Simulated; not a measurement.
Question: Isoelectronic series with 78 electrons, each ion in its NIST ground configuration. Calculated with a radial shooting solver on a logarithmic mesh with Libxc functionals: scalar-relativistic Kohn-Sham, LDA (Slater exchange, Perdew-Wang correlation), spin-polarised, spherical densities, point nucleus; open shells are filled with parallel spins first (spin-orbit coupling, left out, can overturn this in heavy ions). Total energies (hartree) and orbital eigenvalues (eV) (* marks an orbital that is empty in some or all of the ions):

| ion | configuration | E (hartree) | 6s down* | 5d down | 6s up* | 5d up |
|---|---|---|---|---|---|---|
| Pt | [Xe] 4f14 5d9 6s1 | -18403.2526 | -5.4741 | -5.9183 | -6.3150 | -6.7013 |
| Au+ | [Xe] 4f14 5d10 | -19001.0058 | -13.5958 | -15.6199 | -13.5958 | -15.6199 |
| Hg2+ | [Xe] 4f14 5d10 | -19610.8577 | -23.7801 | -29.0751 | -23.7801 | -29.0751 |
| Tl3+ | [Xe] 4f14 5d10 | -20232.8702 | -35.4609 | -44.6019 | -35.4609 | -44.6019 |
| Bi5+ | [Xe] 4f14 5d10 | -21513.7844 | -62.7482 | -80.9292 | -62.7482 | -80.9292 |
| Po6+ | [Xe] 4f14 5d10 | -22172.9214 | -78.1973 | -101.4607 | -78.1973 | -101.4607 |
| At7+ | [Xe] 4f14 5d10 | -22844.6856 | -94.7863 | -123.4587 | -94.7863 | -123.4587 |
| Rn8+ | [Xe] 4f14 5d10 | -23529.2191 | -112.4844 | -146.8668 | -112.4844 | -146.8668 |
| Fr9+ | [Xe] 4f14 5d10 | -24226.6727 | -131.2699 | -171.6424 | -131.2699 | -171.6424 |
| Ra10+ | [Xe] 4f14 5d10 | -24937.2061 | -151.1268 | -197.7520 | -151.1268 | -197.7520 |
| Ac11+ | [Xe] 4f14 5d10 | -25660.9881 | -172.0440 | -225.1691 | -172.0440 | -225.1691 |
| Th12+ | [Xe] 4f14 5d10 | -26398.1965 | -194.0138 | -253.8720 | -194.0138 | -253.8720 |
| Pa13+ | [Xe] 4f14 5d10 | -27149.0192 | -217.0317 | -283.8430 | -217.0317 | -283.8430 |
| U14+ | [Xe] 4f14 5d10 | -27913.6539 | -241.0951 | -315.0674 | -241.0951 | -315.0674 |
| Np15+ | [Xe] 4f14 5d10 | -28692.3095 | -266.2040 | -347.5328 | -266.2040 | -347.5328 |
| Pu16+ | [Xe] 4f14 5d10 | -29485.2059 | -292.3596 | -381.2289 | -292.3596 | -381.2289 |
| Am17+ | [Xe] 4f14 5d10 | -30292.5758 | -319.5652 | -416.1468 | -319.5652 | -416.1468 |
| Cm18+ | [Xe] 4f14 5d10 | -31114.6645 | -347.8250 | -452.2788 | -347.8250 | -452.2788 |
| Bk19+ | [Xe] 4f14 5d10 | -31951.7317 | -377.1451 | -489.6185 | -377.1451 | -489.6185 |
| Cf20+ | [Xe] 4f14 5d10 | -32804.0524 | -407.5323 | -528.1604 | -407.5323 | -528.1604 |
| Es21+ | [Xe] 4f14 5d10 | -33671.9179 | -438.9950 | -567.8996 | -438.9950 | -567.8996 |
| Fm22+ | [Xe] 4f14 5d10 | -34555.6375 | -471.5427 | -608.8321 | -471.5427 | -608.8321 |

Estimate the row of Pb4+ ([Xe] 4f14 5d10).

Answer: E (hartree) -20867.1417; 6s down* -48.4819; 5d down -61.9403; 6s up* -48.4819; 5d up -61.9403.

Timing: 23 timed runs behind this took 0.28 to 3.9 s of wall time each (median 0.3 s), on one thread of AMD EPYC 7R43. The hosts were shared with other jobs, which can slow a run.
